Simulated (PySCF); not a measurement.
## How methods differ on the excitation energy of Lr⁺

Lr⁺ [Rn] 5f14 7s2 (1S) → Lr⁺ [Rn] 5f14 6d1 7s1 (3D), as a difference of total energies. All numbers are calculated (PySCF 2.14, scalar relativity by spin-free X2C-1e, in cc-pVDZ-X2C (9s8p6d4f1g, 100 functions)). Correlated levels: valence: [Xe] 4f14 5d10 frozen. The calculations carry no spin-orbit coupling.

```tsv
method	excitation energy (eV)
UHF	2.260
MP2 (valence)	3.144
SCS-MP2 (valence)	3.240
CCSD (valence)	3.020
CCSD(T) (valence)	3.099
```

**Question.** How much does correlation contribute at CCSD(T) (valence)?

**Answer.** 3.099 − (2.260) = 0.839 eV, measured against UHF.

A first-order spin-orbit estimate (lowest level to lowest level, LS coupling) adds -0.469 eV.
